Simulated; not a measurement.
Consider the substitution at a C–Br bond: `FC([SiH3])Br` + `OCF` → `FCOC(F)[SiH3]` + HBr.

Calculated with an electronic-structure code (gas phase, PBE0-D4/def2-TZVP geometries, no zero-point term in ΔE). CBS: MP2 limit from def2 TZ/QZ plus the TZ coupled-cluster correction, frozen cores. DFT in def2-TZVPP. For Br outer-core shells are correlated without core-valence functions, which leaves a few kJ/mol of doubt a bond. Scalar relativity is left out up to krypton. Each species was taken in one conformer, which may not be the lowest.

```csv
species,r2SCAN energy (Eh)
`FC([SiH3])Br`,-3003.94545
`OCF`,-214.96273
`FCOC(F)[SiH3]`,-644.16740
HBr,-2574.74141
```

Problem. Work out ΔE.

Solution. ΔE = (-644.16740) + (-2574.74141) − (-3003.94545) − (-214.96273) = -0.00063 Eh = -1.7 kJ/mol. CCSD(T)/CBS gives -0.3 kJ/mol.

Largest T1 diagnostic among the species: 0.012.

In def2-TZVPP, CCSD(T) changes the Hartree–Fock value by +8.0 kJ/mol (the triples alone add +1.5 kJ/mol) and MP2 changes it by +14.9 kJ/mol. From PBE to PBE0 (25 % exact exchange), in def2-TZVPP and without D4, ΔE moves by −3.5 kJ/mol.

Wall times of runs on species here (2 to 12 atoms): PBE0-D4/def2-TZVPP single point (4 runs), 0.5 to 4.5 s each; CCSD(T)/def2-TZVPP single point (4 runs), 0.89 s to 8.3 min each. They ran on 2 to 4 threads of AMD EPYC 7R13 or Arm Neoverse V1 (where recorded). Some hosts were shared, so the times are rough. The program was a development build.
